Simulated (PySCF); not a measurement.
Isomers of C4H8OSSi, mass 132.007 u with the commonest isotopes. Method used: CAM-B3LYP/def2-SVPD in PySCF (dipole) on a GFN2-xTB geometry, gas phase. One conformer each, none proved a minimum here; rigid rotors.

Question: Order these by rotational constant B, smallest first.
A. `[CH2:1]=[CH:2][SiH2:3][O:4][C:5]([CH3:6])=[S:7]` with C1–C2–Si3–O4 179°, C2–Si3–O4–C5 180°, Si3–O4–C5–C6 180°
B. `[CH2:1]=[CH:2][O:3][Si@@H:4]([SH:5])[CH:6]=[CH2:7]` with C1–C2–O3–Si4 3°, C2–O3–Si4–S5 55°, O3–Si4–S5–H 156°, O3–Si4–C6–C7 159°
C. `[CH2:1]=[C:2]([CH:3]=[O:4])[SiH2:5][S:6][CH3:7]` with C1–C2–C3–O4 176°, C1–C2–Si5–S6 -103°, C2–Si5–S6–C7 -86°

Answer: A (877.7 MHz), B (1227 MHz), C (1311 MHz).

Question: Order these by out-of-plane moment Σ m c² = (Ia + Ib − Ic)/2, smallest first.
A. `[CH2:1]=[CH:2][O:3][Si@@H:4]([SH:5])[CH:6]=[CH2:7]` with C1–C2–O3–Si4 3°, C2–O3–Si4–S5 55°, O3–Si4–S5–H 156°, O3–Si4–C6–C7 159°
B. `[CH2:1]=[C:2]([CH:3]=[O:4])[SiH2:5][S:6][CH3:7]` with C1–C2–C3–O4 176°, C1–C2–Si5–S6 -103°, C2–Si5–S6–C7 -86°
C. `[CH2:1]=[CH:2][SiH2:3][O:4][C:5]([CH3:6])=[S:7]` with C1–C2–Si3–O4 179°, C2–Si3–O4–C5 180°, Si3–O4–C5–C6 180°

Answer: C (4.51 u·Å²), A (19.81 u·Å²), B (40.08 u·Å²).

Question: Order these by radius of gyration √(Σ m r²/M), largest first.
A. `[CH2:1]=[CH:2][O:3][Si@@H:4]([SH:5])[CH:6]=[CH2:7]` with C1–C2–O3–Si4 3°, C2–O3–Si4–S5 55°, O3–Si4–S5–H 156°, O3–Si4–C6–C7 159°
B. `[CH2:1]=[CH:2][SiH2:3][O:4][C:5]([CH3:6])=[S:7]` with C1–C2–Si3–O4 179°, C2–Si3–O4–C5 180°, Si3–O4–C5–C6 180°
C. `[CH2:1]=[C:2]([CH:3]=[O:4])[SiH2:5][S:6][CH3:7]` with C1–C2–C3–O4 176°, C1–C2–Si5–S6 -103°, C2–Si5–S6–C7 -86°

Answer: B (2.280 Å), A (2.107 Å), C (2.030 Å).

```csv
SMILES,point group,Ia (u·Å²),Ib (u·Å²),Ic (u·Å²),κ,μa (D),μb (D),μc (D)
C=C[SiH2]OC(C)=S,near Cs,114.79,575.81,681.57,-0.93,1.76,1.94,0.01
C=C(C=O)[SiH2]SC,C1,198.76,385.38,503.99,-0.60,2.48,0.94,0.29
C=CO[Si@@H](S)C=C,C1,193.74,412.00,566.12,-0.61,1.11,0.82,0.41
```

Timing: 3 timed runs behind this (TDDFT CAM-B3LYP/def2-SVPD; inputs of 15 atoms) took 52 s to 2.4 min of wall time each, on one thread of Intel Xeon Platinum 8488C or Intel Xeon at 2.5 GHz. The hosts were shared, so the times are rough.
